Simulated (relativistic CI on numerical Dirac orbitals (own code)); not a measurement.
# Electric-dipole lines of Mc39+

Method of calculation: Dirac-Coulomb-Breit CI, orbitals from a KLI potential per configuration, a model potential for QED, unscaled Slater integrals (own radial code, finite nucleus).

Configuration list (outside the closed core [Kr] 4d10 4f14): 5s2 5p6 5d8, 5s2 5p6 5d7 5f, 5s2 5p5 5d9, 5s2 5p6 5d7 5g, 5s2 5p6 5d7 6s, 5s2 5p5 5d8 5f, 5s 5p6 5d9, 5s2 5p6 5d6 5f 6s, 5s2 5p6 5d7 6p, 5s2 5p5 5d8 5g, 5s 5p6 5d8 5f, 5s2 5p6 5d6 6s 6p, 5s2 5p6 5d7 6d, 5s2 5p5 5d8 6s, 5s2 5p6 5d6 5g 6p, 5s2 5p6 5d6 6s2, 5s2 5p6 5d5 5f 6s2, 5s2 5p6 5d5 5g 6s2, 5s2 5p5 5d6 5f 6s2, 5p6 5d10, 5p5 5d10 5f, 5p6 5d9 6s, 5p5 5d10 6s, 5p5 5d9 5f 6s. Double excitations out of closed p, d and f shells are left out; levels of such configurations are missing from the list, as are those of other unlisted configurations, and high levels can miss mixing partners. These lack a partner that the ground configuration has and come out too high: 5s2 5p5 5d8 5g.

```tsv
λ vac (nm)	Lower	Upper	A (s⁻¹)	E lower (eV)	E upper (eV)
3.2391	5s2 5p6 5d8 3F_4 [1]	5s2 5p6 5d7 6p 3G°_5 [275]	3.70e+12	0.000	382.768
3.2704	5s2 5p6 5d8 3F_4 [1]	5s2 5p6 5d7 6p 3F°_4 [271]	2.58e+12	0.000	379.109
4.1177	5s2 5p6 5d8 3F_3 [4]	5s2 5p6 5d7 5f 3G°_3 [239]	3.31e+12	43.902	345.002
4.1193	5s2 5p6 5d8 3F_3 [4]	5s2 5p6 5d7 5f 1G°_4 [238]	3.56e+12	43.902	344.886
4.1320	5s2 5p6 5d8 1D_2 [2]	5s2 5p6 5d7 5f 1D°_2 [157]	1.10e+13	3.046	303.107
4.1331	5s2 5p6 5d8 3F_4 [1]	5s2 5p6 5d7 5f 3D°_3 [153]	9.36e+12	0.000	299.980
4.1373	5s2 5p6 5d8 1D_2 [2]	5s2 5p6 5d7 5f 1F°_3 [156]	9.89e+12	3.046	302.720
4.1379	5s2 5p6 5d8 3F_4 [1]	5s2 5p6 5d7 5f 3G°_5 [152]	1.09e+13	0.000	299.630
4.1406	5s2 5p6 5d8 1G_4 [7]	5s2 5p6 5d7 5f 1H°_5 [243]	1.17e+13	48.936	348.370
4.1408	5s2 5p6 5d8 3P_2 [5]	5s2 5p6 5d7 5f 3D°_2 [241]	6.16e+12	47.143	346.562
4.1430	5s2 5p6 5d8 1S_0 [3]	5s2 5p6 5d7 5f 1P°_1 [166]	1.07e+13	10.893	310.153
4.1453	5s2 5p6 5d8 3F_4 [1]	5s2 5p6 5d7 5f 3F°_4 [151]	1.01e+13	0.000	299.096
4.1479	5s2 5p6 5d8 1D_2 [2]	5s2 5p6 5d7 5f 1P°_1 [154]	9.96e+12	3.046	301.952
4.1625	5s2 5p6 5d8 3P_2 [5]	5s2 5p6 5d7 5f 3G°_3 [239]	7.45e+12	47.143	345.002
4.1636	5s2 5p6 5d8 3F_3 [4]	5s2 5p6 5d7 5f 3F°_3 [237]	3.29e+12	43.902	341.682
4.1808	5s2 5p6 5d8 3F_3 [4]	5s2 5p6 5d7 5f 3G°_4 [235]	7.41e+12	43.902	340.461
4.1822	5s2 5p6 5d8 3F_2 [8]	5s2 5p6 5d7 5f 3G°_3 [280]	1.09e+13	90.465	386.923
4.1894	5s2 5p6 5d8 1G_4 [7]	5s2 5p6 5d7 5f 1G°_4 [238]	6.93e+12	48.936	344.886
4.2352	5s2 5p6 5d8 1G_4 [7]	5s2 5p6 5d7 5f 3F°_3 [237]	3.93e+12	48.936	341.682
4.4050	5s2 5p6 5d8 3F_2 [8]	5s2 5p6 5d7 5f 3F°_2 [261]	5.91e+12	90.465	371.927
```

Terms are leading LS components. Brackets give the number of a level in order of energy, since labels repeat. The list gives strong lines, with weight on those to low levels, without lines whose two gauges differ by over a factor of 2.5, among the lowest 400 of 8544 levels, so that lines to higher ones, which can be the strongest, are missing. Levels whose partners in the same complex of configurations lie outside the list can be far off, and so can their lines. Rates are taken at the computed energies, electric ones in the length gauge.

At this charge energies of transitions that change n are usually good to better than 1 %, and those within a shell (Δn = 0) to a few per cent. Terms inside the open d or f shell come out 10 to 20 % too wide with unscaled integrals.

LS names give the leading component of a level, which can be under half, so a name can repeat, a term be missing and a line seem to break the LS rules.

Cost: the run behind this took 10 s of wall time on one thread of AMD EPYC 7R43 (Zen 3). The host was shared with other jobs.
